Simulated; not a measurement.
Calculation: B3LYP-D3(BJ)/def2-TZVP. In this run the bonds changed from the drawn structure [SiH2]=[Si]1C=[SiH]1. No frequencies were computed at this level; a stability line speaks of the orbitals, not of the geometry.

Input:
```yaml
crystal:
  periodic: [false, false, false]
  atoms:
    - { symbol: Si, position_ang: [1.873347, 0.544842, -0.099451] }
    - { symbol: Si, position_ang: [-0.010234, 0.346753, 1.208501] }
    - { symbol: C, position_ang: [-1.501493, 0.375383, 0.383731] }
    - { symbol: Si, position_ang: [-1.484276, -0.784571, -0.865719] }
    - { symbol: H, position_ang: [3.186268, 0.562698, 0.597429] }
    - { symbol: H, position_ang: [1.812895, 0.117268, -1.522634] }
    - { symbol: H, position_ang: [-2.342972, 1.006115, 0.631485] }
    - { symbol: H, position_ang: [-1.533535, -2.168488, -0.333343] }
basis:
  gaussian: { orbitals: def2-tzvp }
hamiltonian:
  xc: b3lyp
  dispersion: d3bj
relax:
  max_steps: 150
```

Output:

```
Functional definition: B3LYP
1139 factors; their error is unknown
mean field evaluation 1: about -24719.6732 eV, gradient 7.1e1 eV
mean field evaluation 2: about -24663.3397 eV, gradient 1.3e2 eV
mean field evaluation 4: about -24728.2768 eV, gradient 2.8e1 eV
mean field evaluation 8: about -24732.2623 eV, gradient 5.3e-1 eV
mean field evaluation 16: about -24732.3351 eV, gradient 1.5e-3 eV
mean field -24732.33507073 eV, -908.8965496704 hartree, gradient 6.1e-5 eV, S^2 0.000000; 0 other end points of the search recorded, 0 dependent functions left out
reference -24732.33534095 eV, -908.8965596010 hartree; 26, 26 occupied and 140, 140 virtual orbitals, 1139 factors
relax step   1: F+E_penalty+E_count = -24732.86541210 eV  Δ(F+E_penalty+E_count) = +0.000e0 eV  max|allowed force component| = 3.304e0 eV/Å  Δτ_max = 0.0000 Å  (35 SCF iters, accepted)
these checks for a lower state are left out or cut short: starts, cluster_reference, orbital_swaps, neighbouring_geometries, increment
1139 factors; their error is unknown
mean field -24732.65466546 eV, -908.9082945603 hartree, gradient 2.6e-5 eV, S^2 0.000000; 0 other end points of the search recorded, 0 dependent functions left out
reference -24732.65493669 eV, -908.9083045276 hartree; 26, 26 occupied and 140, 140 virtual orbitals, 1139 factors
relax step   2: F+E_penalty+E_count = -24733.19158326 eV  Δ(F+E_penalty+E_count) = -3.262e-1 eV  max|allowed force component| = 2.273e0 eV/Å  Δτ_max = 0.1954 Å  (42 SCF iters, accepted)
these checks for a lower state are left out or cut short: starts, cluster_reference, orbital_swaps, neighbouring_geometries, increment
1139 factors; their error is unknown
mean field evaluation 32: about -24732.5886 eV, gradient 1.3e1 eV
mean field -24732.92361406 eV, -908.9181782390 hartree, gradient 2.3e-5 eV, S^2 0.000000; 0 other end points of the search recorded, 0 dependent functions left out
reference -24732.92388360 eV, -908.9181881442 hartree; 26, 26 occupied and 140, 140 virtual orbitals, 1139 factors
relax step   3: F+E_penalty+E_count = -24733.47480754 eV  Δ(F+E_penalty+E_count) = -2.832e-1 eV  max|allowed force component| = 8.331e-1 eV/Å  Δτ_max = 0.1931 Å  (43 SCF iters, accepted)
these checks for a lower state are left out or cut short: starts, cluster_reference, orbital_swaps, neighbouring_geometries, increment
1139 factors; their error is unknown
mean field -24733.24814151 eV, -908.9301044029 hartree, gradient 2.2e-5 eV, S^2 0.000000; 0 other end points of the search recorded, 0 dependent functions left out
reference -24733.24840938 eV, -908.9301142469 hartree; 26, 26 occupied and 140, 140 virtual orbitals, 1139 factors
relax step   4: F+E_penalty+E_count = -24733.80987643 eV  Δ(F+E_penalty+E_count) = -3.351e-1 eV  max|allowed force component| = 1.129e0 eV/Å  Δτ_max = 0.1948 Å  (41 SCF iters, accepted)
these checks for a lower state are left out or cut short: starts, cluster_reference, orbital_swaps, neighbouring_geometries, increment
1139 factors; their error is unknown
mean field -24733.74029911 eV, -908.9481908608 hartree, gradient 2.3e-5 eV, S^2 0.000000; 0 other end points of the search recorded, 0 dependent functions left out
reference -24733.74056592 eV, -908.9482006662 hartree; 26, 26 occupied and 140, 140 virtual orbitals, 1139 factors
relax step   5: F+E_penalty+E_count = -24734.29175328 eV  Δ(F+E_penalty+E_count) = -4.819e-1 eV  max|allowed force component| = 1.530e0 eV/Å  Δτ_max = 0.1946 Å  (39 SCF iters, accepted)
these checks for a lower state are left out or cut short: starts, cluster_reference, orbital_swaps, neighbouring_geometries, increment
1139 factors; their error is unknown
mean field -24734.37225776 eV, -908.9714149128 hartree, gradient 1.9e-5 eV, S^2 0.000000; 0 other end points of the search recorded, 0 dependent functions left out
reference -24734.37252486 eV, -908.9714247286 hartree; 26, 26 occupied and 140, 140 virtual orbitals, 1139 factors
relax step   6: F+E_penalty+E_count = -24734.89763666 eV  Δ(F+E_penalty+E_count) = -6.059e-1 eV  max|allowed force component| = 1.572e0 eV/Å  Δτ_max = 0.1948 Å  (38 SCF iters, accepted)
these checks for a lower state are left out or cut short: starts, cluster_reference, orbital_swaps, neighbouring_geometries, increment
1139 factors; their error is unknown
mean field evaluation 64: about -24734.3961 eV, gradient 1.0e1 eV
mean field -24734.83484401 eV, -908.9884146440 hartree, gradient 1.5e-5 eV, S^2 0.000000; 0 other end points of the search recorded, 0 dependent functions left out
reference -24734.83511183 eV, -908.9884244862 hartree; 26, 26 occupied and 140, 140 virtual orbitals, 1139 factors
relax step   7: F+E_penalty+E_count = -24735.34070493 eV  Δ(F+E_penalty+E_count) = -4.431e-1 eV  max|allowed force component| = 9.337e-1 eV/Å  Δτ_max = 0.1946 Å  (39 SCF iters, accepted)
these checks for a lower state are left out or cut short: starts, cluster_reference, orbital_swaps, neighbouring_geometries, increment
1139 factors; their error is unknown
mean field -24735.11926596 eV, -908.9988669581 hartree, gradient 2.4e-5 eV, S^2 0.000000; 0 other end points of the search recorded, 0 dependent functions left out
reference -24735.11953494 eV, -908.9988768427 hartree; 26, 26 occupied and 140, 140 virtual orbitals, 1139 factors
relax step   8: F+E_penalty+E_count = -24735.62224908 eV  Δ(F+E_penalty+E_count) = -2.815e-1 eV  max|allowed force component| = 5.733e-1 eV/Å  Δτ_max = 0.1949 Å  (32 SCF iters, accepted)
these checks for a lower state are left out or cut short: starts, cluster_reference, orbital_swaps, neighbouring_geometries, increment
1139 factors; their error is unknown
mean field -24735.25074472 eV, -909.0036987135 hartree, gradient 1.5e-5 eV, S^2 0.000000; 0 other end points of the search recorded, 0 dependent functions left out
reference -24735.25101115 eV, -909.0037085043 hartree; 26, 26 occupied and 140, 140 virtual orbitals, 1139 factors
relax step   9: F+E_penalty+E_count = -24735.75342135 eV  Δ(F+E_penalty+E_count) = -1.312e-1 eV  max|allowed force component| = 3.884e-1 eV/Å  Δτ_max = 0.2000 Å  (39 SCF iters, accepted)
these checks for a lower state are left out or cut short: starts, cluster_reference, orbital_swaps, neighbouring_geometries, increment
1139 factors; their error is unknown
mean field -24735.28456640 eV, -909.0049416370 hartree, gradient 2.0e-5 eV, S^2 0.000000; 0 other end points of the search recorded, 0 dependent functions left out
reference -24735.28483405 eV, -909.0049514730 hartree; 26, 26 occupied and 140, 140 virtual orbitals, 1139 factors
relax step  10: F+E_penalty+E_count = -24735.78467124 eV  Δ(F+E_penalty+E_count) = -3.125e-2 eV  max|allowed force component| = 3.450e-1 eV/Å  Δτ_max = 0.1524 Å  (32 SCF iters, accepted)
these checks for a lower state are left out or cut short: starts, cluster_reference, orbital_swaps, neighbouring_geometries, increment
1139 factors; their error is unknown
mean field evaluation 96: about -24735.2929 eV, gradient 1.9e-1 eV
mean field -24735.29293066 eV, -909.0052490180 hartree, gradient 1.5e-5 eV, S^2 0.000000; 0 other end points of the search recorded, 0 dependent functions left out
reference -24735.29319723 eV, -909.0052588144 hartree; 26, 26 occupied and 140, 140 virtual orbitals, 1139 factors
relax step  11: F+E_penalty+E_count = -24735.79278753 eV  Δ(F+E_penalty+E_count) = -8.116e-3 eV  max|allowed force component| = 1.070e-1 eV/Å  Δτ_max = 0.0370 Å  (34 SCF iters, accepted)
these checks for a lower state are left out or cut short: starts, cluster_reference, orbital_swaps, neighbouring_geometries, increment
1139 factors; their error is unknown
mean field -24735.29366928 eV, -909.0052761617 hartree, gradient 1.5e-5 eV, S^2 0.000000; 0 other end points of the search recorded, 0 dependent functions left out
reference -24735.29393578 eV, -909.0052859555 hartree; 26, 26 occupied and 140, 140 virtual orbitals, 1139 factors
relax step  12: F+E_penalty+E_count = -24735.79445525 eV  Δ(F+E_penalty+E_count) = -1.668e-3 eV  max|allowed force component| = 5.078e-2 eV/Å  Δτ_max = 0.0288 Å  (33 SCF iters, accepted)
these checks for a lower state are left out or cut short: starts, cluster_reference, orbital_swaps, neighbouring_geometries, increment
1139 factors; their error is unknown
mean field -24735.29564038 eV, -909.0053485984 hartree, gradient 1.5e-5 eV, S^2 0.000000; 0 other end points of the search recorded, 0 dependent functions left out
reference -24735.29590694 eV, -909.0053583942 hartree; 26, 26 occupied and 140, 140 virtual orbitals, 1139 factors
relax step  13: F+E_penalty+E_count = -24735.79557051 eV  Δ(F+E_penalty+E_count) = -1.115e-3 eV  max|allowed force component| = 1.993e-2 eV/Å  Δτ_max = 0.0143 Å  (33 SCF iters, accepted)
these checks for a lower state are left out or cut short: starts, cluster_reference, orbital_swaps, neighbouring_geometries, increment
1139 factors; their error is unknown
mean field -24735.29594478 eV, -909.0053597848 hartree, gradient 1.5e-5 eV, S^2 0.000000; 0 other end points of the search recorded, 0 dependent functions left out
reference -24735.29621124 eV, -909.0053695772 hartree; 26, 26 occupied and 140, 140 virtual orbitals, 1139 factors
relax step  14: F+E_penalty+E_count = -24735.79562730 eV  Δ(F+E_penalty+E_count) = -5.679e-5 eV  max|allowed force component| = 8.212e-3 eV/Å  Δτ_max = 0.0062 Å  (35 SCF iters, accepted)
1139 factors; their error is unknown
mean field evaluation 128: about -24735.1662 eV, gradient 3.9e0 eV
mean field -24735.29594478 eV, -909.0053597848 hartree, gradient 2.6e-5 eV, S^2 0.000000; 1 other end points of the search recorded, 0 dependent functions left out
reference -24735.29621124 eV, -909.0053695772 hartree; 26, 26 occupied and 140, 140 virtual orbitals, 1139 factors
Total energy: -24735.79589377 eV, -909.0237325714 hartree
Atom 0 at     1.427923     0.166239    -0.217988 Å, force    -0.006021    -0.003923     0.004756 eV/Å
Atom 1 at    -0.134327     1.202702     1.360537 Å, force     0.000217    -0.002522    -0.004900 eV/Å
Atom 2 at    -1.461379     0.538461     0.323593 Å, force    -0.005266     0.006471     0.005206 eV/Å
Atom 3 at    -0.610757    -0.831923    -0.402757 Å, force     0.006758     0.001205     0.000084 eV/Å
Atom 4 at     2.645494    -0.599016     0.147636 Å, force     0.001037    -0.000797     0.000962 eV/Å
Atom 5 at     1.721548     1.032122    -1.381909 Å, force     0.003196     0.004142    -0.005408 eV/Å
Atom 6 at    -2.520834     0.740664     0.417673 Å, force    -0.001383     0.003636     0.001233 eV/Å
Atom 7 at    -1.067669    -2.249249    -0.246786 Å, force     0.001462    -0.008212    -0.001933 eV/Å
Dipole moment:    -0.025982    -0.180939    -0.166961 e Å
```

Cost: very roughly 70 core-seconds.
